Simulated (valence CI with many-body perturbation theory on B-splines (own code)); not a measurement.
## Which ion has this spectrum?

A relativistic CI+MBPT calculation for an atom or ion with 21 electrons gives these levels (cm⁻¹):

```tsv
J	Parity	E	g
3/2	even	0	0.74
5/2	even	1066017	1.05
3/2	even	1124131	1.15
9/2	even	1154479	1.02
7/2	even	1162956	1.02
1/2	even	1176403	1.77
5/2	even	1413907	1.20
7/2	even	2211647	1.13
9/2	even	2256855	1.12
3/2	even	2311232	1.09
1/2	even	2339646	1.54
11/2	even	2343467	1.07
5/2	even	2347245	1.31
7/2	even	2436893	1.07
```

The energies are calculated, and their last digits are not significant.

Q: Which is it?
A. Fr66+
B. At64+
C. Bi62+
D. Ra67+

A: B. At64+, ground level (3d3/2^3) J=3/2.

Time and hardware: the run behind this took 13 s (wall time) on one thread of Intel Xeon at 2.3 GHz. The host was shared, so the time is rough.
